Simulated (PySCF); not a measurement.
Bonds: W1-N2, W1-C12, W1-C14, W1-C16, W1-C18, W1-C20, N2-C3, N2-C4, C12-O13, C14-O15, C16-O17, C18-O19, C20-O21. N2 carries H5; C3 carries H6, H7, H8; C4 carries H9, H10, H11.

Geometry: PBE0-D3(BJ)/def2-SVP; GIAO shifts from PySCF 2.14.0 with density-fitted response routines, gas phase, scalar relativity only through the core potential, averaged over equivalent atoms.

At KT2/pcSseg-1 (def2-TZVP on W) (296 basis functions):
```
              atoms  δ (ppm)
                 N2     32.8
                C12    198.8
    C14/C16/C18/C20    189.2
              C3/C4     51.8
H6/H7/H8/H9/H10/H11     2.64
                 H5     2.29
                O13    402.3
    O15/O17/O19/O21    384.1
```

δ = σ(ref) − σ, references computed at the same level: 15N (264.30 ppm) against NH3; TMS for 13C (183.22 ppm), 1H (31.18 ppm); H2O for 17O (330.66 ppm).

What do these become at PBE0/pcSseg-1 (def2-TZVP on W)?

Answers


```
              atoms  δ at PBE0/pcSseg-1 (def2-TZVP on W)  change
                 N2                                 21.7   -11.1
                C12                                221.6   +22.8
    C14/C16/C18/C20                                212.0   +22.8
              C3/C4                                 49.6    -2.2
H6/H7/H8/H9/H10/H11                                 2.54   -0.10
                 H5                                 1.91   -0.38
                O13                                419.2   +16.9
    O15/O17/O19/O21                                406.4   +22.3
```

δ = σ(ref) − σ, references computed at the same level: 15N (σref 265.67) vs NH3; 13C (σref 184.41) and 1H (σref 31.27) against TMS; 17O (σref 334.56) vs H2O.

The largest change is at C12 (carbon bonded to O, W). Cost: 296 basis functions. The order of the carbon signals is the same at both levels.

W is described by an effective core potential, so it has no shielding of its own here; spin–orbit effects on the atoms bonded to it, which can be large, are absent, and the values of these neighbours are rough. Unscaled 17O shifts of doubly bonded oxygen tend to come out too high, by tens of ppm or more. Experimental scales use liquid or dissolved standards, which lie at an offset from isolated NH3 (liquid NH3: subtract about 20 ppm) and H2O (liquid H2O: subtract about 36 ppm).

Wall-clock times with 21 atoms in the input: PBE0/pcSseg-1 W:def2-TZVP NMR shielding, 67 s; KT2/pcSseg-1 W:def2-TZVP NMR shielding, 67 s. They ran on 2 threads of AMD EPYC 7R43. Each time covers all that its run computed. The hosts were shared, so the times are rough.
